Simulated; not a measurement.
Kinetic energies: the exact non-interacting value of the Kohn-Sham orbitals and orbital-free approximations, as 100 (|E| - |E exact|)/|E exact|, negative where the magnitude is too small. Species: Ge2+ [Ar] 3d10 4s2; Lr3+ [Rn] 5f14. All-electron calculation, non-relativistic Kohn-Sham, LDA (Slater exchange, Perdew-Wang correlation), spin-polarised, spherical densities, point nucleus. Program: a radial shooting solver on a logarithmic mesh with Libxc functionals. Every spin shell is full or empty, so the densities are truly spherical. Functionals are evaluated on that one density, not self-consistently.

| functional | Ge2+ | Lr3+ |
|---|---|---|
| exact (hartree) | 2070.96 | 33541.9 |
| Thomas-Fermi | -6.18 | -4.24 |
| TF + vW | +42.05 | +28.24 |
| TF + vW/9 | -0.82 | -0.63 |
| LC94 | -0.06 | +0.04 |
| APBEK | +0.02 | +0.05 |
| revAPBEK | +0.25 | +0.17 |
| Perdew 92 | -0.81 | -0.63 |
| LKT | +22.75 | +14.47 |
| DePristo-Kress | -0.16 | -0.20 |
| Ernzerhof | -0.45 | -0.45 |

Timing: of two timed runs behind this, the shorter needed 0.19 s of wall time and the longer 0.37 s, on one thread (processor not recorded).
